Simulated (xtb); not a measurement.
The aim was a calculation of CH5N2, charge +1, singlet, at a GFN2-xTB geometry, atoms displaced at random by about 0.06 Å a coordinate with GFN2-xTB (xtb).

The xtb input:
```
$ xtb mol.xyz --gfn 2 --chrg 1 --uhf 0 --opt --alpb chccl3 --json

# file mol.xyz
8

N      1.23129697     0.10034417     0.11973746
C     -0.00570217    -0.45786909     0.16084521
N     -1.17308198     0.04458669    -0.13068753
H      1.24801774     0.99535791    -0.31718823
H      1.88381708    -0.21989387     0.30861329
H      0.00933435    -1.38462482     0.61550623
H     -1.10483655     1.11005827    -0.48608644
H     -2.04144347    -0.44485529    -0.15038035
```

Output, abridged:

```
   ID    Z sym.   atoms
    1    7 N      1, 3
    2    6 C      2
    3    1 H      4-8

           -------------------------------------------------
          |                Calculation Setup                |
           -------------------------------------------------

########################################################################
[ERROR] Program stopped due to fatal error
-2- Could not setup defaults
-1- solv_model_loadInternalParam: solvent: 'chccl3' is not parametrized
########################################################################
```

**Question.** Why isn't this the intended calculation, and what should change?

**Answer.** The solvent name is misspelt. The program stops before any SCF cycle: `-1- solv_model_loadInternalParam: solvent: 'chccl3' is not parametrized`. Mend: a solvent from the ALPB list, or none as in the mended run.
```diff
-$ xtb mol.xyz --gfn 2 --chrg 1 --uhf 0 --opt --alpb chccl3 --json
+$ xtb mol.xyz --gfn 2 --chrg 1 --uhf 0 --opt --json
```
The mended run converges to -10.09767 Eh.
